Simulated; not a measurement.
The numbers below are computed, except where a source is named.
Exchange energies: the exact (Fock) value of the Kohn-Sham orbitals and density-functional approximations, as 100 (|E| - |E exact|)/|E exact|, negative where the magnitude is too small. Species: Eu [Xe] 4f7 6s2; Lr+ [Rn] 5f14 7s2; Si4+ [Ne]; Ra [Rn] 7s2; Cd2+ [Kr] 4d10. Level of theory: non-relativistic Kohn-Sham, exchange-only LDA, spin-polarised, spherical densities, point nucleus (a radial shooting solver on a logarithmic mesh with Libxc functionals). Every spin shell is full or empty, so the densities are truly spherical. Functionals are evaluated on that one density, not self-consistently.

functional             Eu       Lr+      Si4+        Ra      Cd2+
exact (hartree)  -230.132  -519.408  -19.1133  -401.127  -148.329
LDA                 -4.19     -3.35     -8.56     -3.68     -4.94
PBE                 -0.23     -0.29     -0.69     -0.37     -0.43
WC                  -0.58     -0.52     -1.81     -0.63     -0.88
AM05                -3.93     -3.19     -7.34     -3.50     -4.58
TPSS                -0.22     -0.45     +0.23     -0.49     -0.27
SCAN                +0.22     +0.01     +0.33     +0.01     +0.18
r2SCAN              -0.04     -0.22     +0.11     -0.24     -0.09
MS2                 -0.50     -0.65     +0.12     -0.70     -0.58
Tao-Mo              -0.69     -0.79     -0.12     -0.87     -0.80
TASK                -1.99     -1.63     -2.45     -1.80     -2.24

Run times: 5 timed runs behind this took 0.13 to 0.48 s of wall time each (median 0.36 s), on one thread (processor not recorded).
